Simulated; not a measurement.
The numbers below are computed, except where a source is named.
Ho2+, configuration [Kr] 4d10 4f11 5s2 5p5.75 5f0.25 (fractional occupations, a model configuration).

Level of theory: scalar-relativistic Kohn-Sham, PBE, spin-polarised, spherical densities, finite nucleus; open shells are filled with parallel spins first (spin-orbit coupling, left out, can overturn this in heavy ions); Fermi nuclear charge, rms radius 5.2022 fm (a radial shooting solver on a logarithmic mesh with Libxc functionals).

Energy parts (eV):
total: -343250.63
kinetic: 371150.36
electron-nucleus: -840081.67
Hartree: 133025.44
exchange-correlation: -7344.76

Orbitals (lengths in bohr, moments of r in powers of bohr):
| orbital | occ. | eigenvalue (eV) | <r^2> |
|---|---|---|---|
| 1s up | 1 | -55504.12 | 0.0005883 |
| 1s down | 1 | -55504.10 | 0.0005883 |
| 2s up | 1 | -9297.914 | 0.009170 |
| 2s down | 1 | -9297.877 | 0.009170 |
| 2p up | 3 | -8239.925 | 0.007441 |
| 2p down | 3 | -8239.891 | 0.007440 |
| 3s up | 1 | -2089.740 | 0.06040 |
| 3s down | 1 | -2088.513 | 0.06035 |
| 3p up | 3 | -1766.331 | 0.06073 |
| 3p down | 3 | -1765.104 | 0.06068 |
| 3d up | 5 | -1355.646 | 0.05074 |
| 3d down | 5 | -1354.708 | 0.05068 |
| 4s up | 1 | -426.9805 | 0.3040 |
| 4s down | 1 | -424.3221 | 0.3041 |
| 4p up | 3 | -320.5548 | 0.3445 |
| 4p down | 3 | -317.9297 | 0.3446 |
| 4d up | 5 | -176.7420 | 0.4133 |
| 4d down | 5 | -174.1472 | 0.4139 |
| 5s up | 1 | -67.6310 | 1.811 |
| 5s down | 1 | -66.1314 | 1.836 |
| 5p up | 3 | -42.7628 | 2.534 |
| 5p down | 2.75 | -41.6110 | 2.583 |
| 4f up | 7 | -20.6216 | 0.9175 |
| 4f down | 4 | -18.2963 | 0.9828 |
| 6s up | 0 | -16.0202 | 12.18 |
| 6s down | 0 | -15.5520 | 12.12 |
| 5d up | 0 | -15.3656 | 6.547 |
| 5d down | 0 | -14.7863 | 6.686 |
| 6p up | 0 | -11.4464 | 19.26 |
| 6p down | 0 | -10.9068 | 18.62 |
| 5f up | 0.25 | -5.1390 | 51.76 |

The highest occupied level is 5f up at -5.139 eV. The configuration is held as typed, so some empty levels lie below it. The electron density at the nucleus is 8.473e+05 e/bohr^3 (large components only). Summed over all electrons, <r^2> = 49.51 bohr^2, which gives a Langevin (diamagnetic) susceptibility term of -39.2 x 10^-6 cm^3/mol. The density falls to 0.001 e/bohr^3 at r = 3.36 bohr. The spin density at the nucleus is 0.218 e/bohr^3 (1s -0.145, 2s -0.525, 3s -8.730, 4s 2.028, 5s 7.590).

Cost: the calculation behind this took 0.47 s (wall time) on one thread (processor not recorded).
